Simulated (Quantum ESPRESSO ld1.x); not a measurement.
The run below uses ld1.x (Quantum ESPRESSO 7.5).

```
 &input
    atom='Pu',
    iswitch=1,
    rel=2,
    dft='SLA-GL',
    config='[Xe] 4f14 5d10 5f5 6p6 7p2',
    rel_dist='energy',
    verbosity='high',
    lsmall=.true.,
    prefix='ld1',
    max_out_wfc=37,
    file_charge='ld1.rho',
 /
```

Command: `OMP_NUM_THREADS=1 ld1.x < ld1.in > ld1.out`

It prints (banner and zero overlaps left out):

```
     Program LD1 v.7.5 starts

     --------------------------- All-electron run ----------------------------

     dirac relativistic calculation

     atomic number is 94.00
     dft =SLA-GL   lsd =0 sic =0 latt =0  beta=0.20 tr2=1.0E-14
     Exchange-correlation= SLA-GL
                           (   1   9   0   0   0   0   0)
     mesh =2145 r(mesh) = 100.35413 a.u. xmin = -8.00 dx = 0.00800
     1 Ry =  13.60569312 eV, c = 137.03599908

     n l j   nl                  e(Ry)          e(Ha)          e(eV)
     Spin orbit split results
     1 0 0.5 1S 1( 2.00)   -8970.950982959   -4485.475491479-122056.0060956
     2 0 0.5 2S 1( 2.00)   -1691.594935169    -845.797467584 -23015.3215763
     2 1 0.5 2P 1( 2.00)   -1632.293533769    -816.146766884 -22208.4849071
     2 1 1.5 2P 1( 4.00)   -1319.136215415    -659.568107707 -17947.7625344
     3 0 0.5 3S 1( 2.00)    -432.106594160    -216.053297080  -5879.1097166
     3 1 0.5 3P 1( 2.00)    -405.183602260    -202.591801130  -5512.8037508
     3 1 1.5 3P 1( 4.00)    -332.620640060    -166.310320030  -4525.5343550
     4 0 0.5 4S 1( 2.00)    -113.594922483     -56.797461241  -1545.5376556
     4 1 0.5 4P 1( 2.00)    -101.407032732     -50.703516366  -1379.7129679
     4 1 1.5 4P 1( 4.00)     -82.261494279     -41.130747140  -1119.2246470
     3 2 1.5 3D 1( 4.00)    -290.382638131    -145.191319065  -3950.8570627
     3 2 2.5 3D 1( 6.00)    -275.839408927    -137.919704464  -3752.9863491
     5 0 0.5 5S 1( 2.00)     -27.738988705     -13.869494352   -377.4081679
     5 1 0.5 5P 1( 2.00)     -22.921280283     -11.460640141   -311.8599055
     5 1 1.5 5P 1( 4.00)     -18.232666109      -9.116333055   -248.0680599
     4 2 1.5 4D 1( 4.00)     -62.973742182     -31.486871091   -856.8014109
     4 2 2.5 4D 1( 6.00)     -59.478924760     -29.739462380   -809.2519976
     4 3 2.5 4F 1( 6.00)     -34.075601429     -17.037800714   -463.6221760
     4 3 3.5 4F 1( 8.00)     -33.147584191     -16.573792095   -450.9958583
     5 2 1.5 5D 1( 4.00)     -11.193881225      -5.596940613   -152.3005128
     5 2 2.5 5D 1( 6.00)     -10.493350663      -5.246675331   -142.7693089
     5 3 2.5 5F 1( 5.00)      -3.025318223      -1.512659112    -41.1615513
     5 3 3.5 5F 1( 0.00)      -2.932739861      -1.466369930    -39.9019586
     6 1 0.5 6P 1( 2.00)      -4.913592443      -2.456796222    -66.8528309
     6 1 1.5 6P 1( 4.00)      -4.039547450      -2.019773725    -54.9608430
     7 1 0.5 7P 1( 2.00)      -1.627816043      -0.813908022    -22.1475655
     7 1 1.5 7P 1( 0.00)      -1.445440957      -0.722720478    -19.6662261
     Averaged results
     1 0     1S 1( 2.00)   -8970.950982959   -4485.475491479-122056.0060956
     2 0     2S 1( 2.00)   -1691.594935169    -845.797467584 -23015.3215763
     2 1     2P 1( 6.00)   -1423.521988199    -711.760994100 -19368.0033253
     3 0     3S 1( 2.00)    -432.106594160    -216.053297080  -5879.1097166
     3 1     3P 1( 6.00)    -356.808294127    -178.404147063  -4854.6241536
     4 0     4S 1( 2.00)    -113.594922483     -56.797461241  -1545.5376556
     4 1     4P 1( 6.00)     -88.643340430     -44.321670215  -1206.0540873
     3 2     3D 1(10.00)    -281.656700609    -140.828350304  -3832.1346345
     5 0     5S 1( 2.00)     -27.738988705     -13.869494352   -377.4081679
     5 1     5P 1( 6.00)     -19.795537500      -9.897768750   -269.3320084
     4 2     4D 1(10.00)     -60.876851729     -30.438425864   -828.2717629
     4 3     4F 1(14.00)     -33.545305864     -16.772652932   -456.4071373
     5 2     5D 1(10.00)     -10.773562888      -5.386781444   -146.5817905
     5 3     5F 1( 5.00)      -2.972416302      -1.486208151    -40.4417840
     6 1     6P 1( 6.00)      -4.330895781      -2.165447890    -58.9248389
     7 1     7P 1( 2.00)      -1.506232652      -0.753116326    -20.4933392

     final scf error:  9.1E-15 reached in  32 iterations

     Etot =  -59347.107313 Ry,  -29673.553656 Ha, -807458.529832 eV

     Ekin =   73721.152043 Ry,   36860.576022 Ha, 1003027.371376 eV
     Encl = -153912.146997 Ry,  -76956.073499 Ha,-2094081.439949 eV
     Eh   =   21812.143719 Ry,   10906.071859 Ha,  296769.333794 eV
     Exc  =    -968.256077 Ry,    -484.128039 Ha,  -13173.795053 eV
```

Run on one thread of a shared host, so times are rough (Intel(R) Xeon(R) Processor @ 2.60GHz): 0.78 s of CPU time, 0.82 s wall, 32 iterations on 2145 mesh points.
